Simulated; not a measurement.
`C#C[O][SbH2]` + `N[SiH](O)F` → `N[SiH](F)[O][SbH2]` + `C#CO`  (ligand exchange at the Sb–O bond)

Program: an electronic-structure code. Geometries: PBE0-D4/def2-TZVP. ΔE: electronic, gas phase. CCSD(T)/CBS is the MP2 limit (def2-TZVPP, def2-QZVPP) plus CCSD(T) − MP2 in def2-TZVPP, frozen cores. This one scheme is used for every species. DFT in def2-TZVPP. B3LYP here is the variant with VWN-RPA as its local correlation; programs differ in this. def2 core potentials past Kr. For Sb outer-core shells are correlated without core-valence functions, which leaves a few kJ/mol of doubt a bond. Each species was taken in one conformer, which may not be the lowest.

(1) Is it downhill or uphill in electronic energy at CCSD(T)/CBS, and by how much? (Estimate.)

(2) What do these levels give: PBE0-D4, PBE0, B3LYP, r2SCANh, CCSD/def2-SVP, SCS-MP2/def2-QZVPP? (Estimate.)

Largest T1 diagnostic among the species: 0.015.

## Answers

(1) The program gave: Uphill: ΔE = +6.6 kJ/mol.

(2) The program gave: PBE0-D4 8.0, PBE0 10.3, B3LYP 13.0, r2SCANh 10.0, CCSD/def2-SVP 1.6, SCS-MP2/def2-QZVPP 8.4 kJ/mol.

Leaving LDA and LC-ωPBE aside and taking each functional with its dispersion term where it has one, the values, not all of them listed here, spread over 5.5 kJ/mol, from BHLYP-D4 to B2PLYP. The D4 term adds −4.0 kJ/mol with B3LYP and −2.3 kJ/mol with PBE0; it sums over pairs of atoms, weighted by their polarisabilities, and B3LYP, whose exchange is more repulsive, gets the larger term.

Wall-clock times of runs on species here (5 to 10 atoms): LC-wPBE/def2-TZVPP single point (4 runs), 0.55 to 3.2 s each; PBE0-D4/def2-TZVP vibrational analysis (4 runs), 10 s to 3.2 min each. They ran on 2 to 4 threads of various AMD EPYC and Arm Neoverse processors. The hosts were shared with other jobs. The program was a development build.
